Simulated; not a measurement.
All-electron atom: Pm+ in [Xe] 4f5 6s1 (the NIST ground configuration). Calculated with a radial shooting solver on a logarithmic mesh with Libxc functionals: Dirac Kohn-Sham, PBE, spin-unpolarised, spherical densities, finite nucleus; open shells are shared between the two j in proportion to 2j + 1; Fermi nuclear charge, rms radius 4.962 fm.

Unscreened Slater integrals over Kohn-Sham orbitals (eV). Large and small components are both included.

integral,value
"F0(4f7/2,4f7/2)",24.467
"F2(4f7/2,4f7/2)",11.113
"F4(4f7/2,4f7/2)",6.8782
"F6(4f7/2,4f7/2)",4.9226
"F0(4f7/2,6s1/2)",7.9749
"G3(4f7/2,6s1/2)",0.37986
"F0(4f7/2,4f5/2)",24.661
"F2(4f7/2,4f5/2)",11.215
"F4(4f7/2,4f5/2)",6.9440
"G2(4f7/2,4f5/2)",11.197
"G4(4f7/2,4f5/2)",6.9329
"G6(4f7/2,4f5/2)",4.9626
"F0(4f7/2,5p3/2)",16.681
"F2(4f7/2,5p3/2)",6.0659
"G2(4f7/2,5p3/2)",3.6038
"G4(4f7/2,5p3/2)",2.6800
"F0(6s1/2,6s1/2)",6.1806
"F0(6s1/2,4f5/2)",7.9850
"G3(6s1/2,4f5/2)",0.36696
"F0(6s1/2,5p3/2)",7.6502
"G1(6s1/2,5p3/2)",0.63688
"F0(4f5/2,4f5/2)",24.859
"F2(4f5/2,4f5/2)",11.321
"F4(4f5/2,4f5/2)",7.0119
"F0(4f5/2,5p3/2)",16.748
"F2(4f5/2,5p3/2)",6.0394
"G2(4f5/2,5p3/2)",3.5417
"G4(4f5/2,5p3/2)",2.6420
"F0(5p3/2,5p3/2)",14.267
"F2(5p3/2,5p3/2)",7.6670

The run behind this took 0.17 s (wall time) on one thread (processor not recorded).
